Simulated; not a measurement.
cis-V(py)2Br4 (C₁₀H₁₀Br₄N₂V). Total charge 0; doublet. Geometry PBE-D4/def2-SVP; atoms count from 1.

Cartesian coordinates in Å:
```
Br -2.310 0.701 3.429
Br -1.604 -2.644 2.830
Br 1.078 -0.293 2.775
Br -2.924 -0.622 0.175
C 1.170 -1.193 -0.364
C 1.848 -1.841 -1.403
C 1.322 -3.034 -1.916
C 0.131 -3.527 -1.366
C -0.494 -2.809 -0.340
C -0.559 1.496 -0.612
C -0.175 2.670 -1.270
C 0.194 3.785 -0.506
C 0.165 3.675 0.890
C -0.213 2.459 1.470
N 0.014 -1.659 0.155
N -0.570 1.384 0.733
V -1.116 -0.554 1.783
H 1.572 -0.279 0.096
H 2.783 -1.410 -1.791
H 1.833 -3.572 -2.728
H -0.322 -4.463 -1.722
H -1.432 -3.156 0.117
H -0.898 0.613 -1.173
H -0.180 2.701 -2.369
H 0.494 4.727 -0.991
H 0.435 4.520 1.539
H -0.244 2.325 2.561
```

Single mean-field runs in def2-TZVP are fitted with def2-universal-jkfit. No other spin state of charge 0 was run. Another isomer (doublet) lies 0.06 eV lower at PBE0-D4/def2-TZVP; other spin states weren't run for this one.

(1) Estimate the Mulliken populations from the PBE0/def2-TZVP orbitals of the program.

(2) Where does the spin sit?

(3) And the Mayer bond orders between bonded heavy atoms (over 0.3)?

Answers

(1) 
```csv
atom,charge (e),spin (α − β),d electrons
Br1,-0.26,-0.04,–
Br2,-0.26,-0.04,–
Br3,-0.28,-0.08,–
Br4,-0.28,-0.08,–
C5,-0.03,0.01,–
C6,-0.11,0.00,–
C7,-0.12,0.00,–
C8,-0.11,0.00,–
C9,0.02,0.01,–
C10,-0.03,0.01,–
C11,-0.11,0.00,–
C12,-0.12,0.00,–
C13,-0.11,0.00,–
C14,0.02,0.01,–
N15,-0.08,-0.03,–
N16,-0.08,-0.03,–
V17,0.37,1.27,3.33
H18,0.17,0.00,–
H19,0.14,0.00,–
H20,0.14,0.00,–
H21,0.15,0.00,–
H22,0.18,0.00,–
H23,0.17,0.00,–
H24,0.14,0.00,–
H25,0.14,0.00,–
H26,0.15,0.00,–
H27,0.18,0.00,–
```
Mulliken values and Mayer orders depend strongly on the basis.

(2) Summed by element: Br -0.23, C 0.02, N -0.06, V 1.27, H 0.00, of 1 unpaired in all. Largest on single atoms: V17 1.27, Br3 -0.08, Br4 -0.08.

(3) Br1–V17 1.14 (2.39 Å); Br2–V17 1.14 (2.39 Å); Br3–V17 1.07 (2.42 Å); Br4–V17 1.07 (2.42 Å); N15–V17 0.41 (2.27 Å); N16–V17 0.41 (2.27 Å); C5–C6 1.45 (1.40 Å); C5–N15 1.36 (1.35 Å); C6–C7 1.44 (1.40 Å); C7–C8 1.44 (1.40 Å); C8–C9 1.45 (1.40 Å); C9–N15 1.36 (1.35 Å); C10–C11 1.45 (1.40 Å); C10–N16 1.36 (1.35 Å); C11–C12 1.44 (1.40 Å); C12–C13 1.44 (1.40 Å); C13–C14 1.45 (1.40 Å); C14–N16 1.36 (1.35 Å).
